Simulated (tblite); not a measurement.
H₃OSi, charge -1, singlet, at a GFN2-xTB geometry (a state made from the parent by changing its charge); GFN1-xTB with ALPB(water) (tblite).

The tblite input:
```
$ tblite run mol.xyz --method gfn1 --charge -1 --spin 0 --alpb water --json tblite.json --no-restart

# file mol.xyz
5

O      1.11329667    -0.00428073    -0.15043225
Si    -0.40739510     0.00156647     0.05504854
H     -1.09537136     1.34344815    -0.09927575
H     -0.89761417    -0.45334084     1.41538614
H     -1.20985646    -0.87779208    -0.88333201
```

What the program printed (banner, timings and long lists left out):

```
xTB calculator
 | screened Coulomb repulsion
 | Coulomb electrostatics
 |  * isotropic Klopman-Ohno-Mataga-Nishimoto electrostatics
 |  * onsite third-order electrostatics
 | DFT-D3(BJ) dispersion correction
 | Interactions (3)
 | [1] alpb/gbsa reaction field model
 | [2] cds contribution to solvation
 | [3] empirical free energy shift and standard state/solvent correction

halogen bonding energy    0.0000000000000E+00 Eh
repulsion energy          5.1021959596840E-02 Eh
dispersion energy        -8.0533837395589E-04 Eh
interaction energy        3.1376352819015E-03 Eh
number of electrons       1.4000000000000E+01 e
integral cutoff           2.8146159136829E+01 bohr

------------------------------------------------------------
  cycle        total energy    energy error   density error
------------------------------------------------------------
      1     -8.464853212112  -8.5182075E+00   5.5124234E-01
      2     -8.588421885704  -1.2356867E-01   2.9065363E-01
      3     -8.588748757719  -3.2687202E-04   1.2047421E-01
      4     -8.588838181723  -8.9424004E-05   9.8608689E-03
      5     -8.588934443736  -9.6262013E-05   3.7280808E-03
      6     -8.588951225835  -1.6782098E-05   8.2997249E-04
      7     -8.588951802140  -5.7630538E-07   3.1343240E-04
      8     -8.588951902958  -1.0081729E-07   7.9255815E-06
------------------------------------------------------------

electronic energy        -8.6423061594623E+00 Eh
total energy             -8.5889519029575E+00 Eh

Post processing:
 | Mayer-Wiberg bond orders

[Info] JSON dump of results written to 'tblite.json'
```
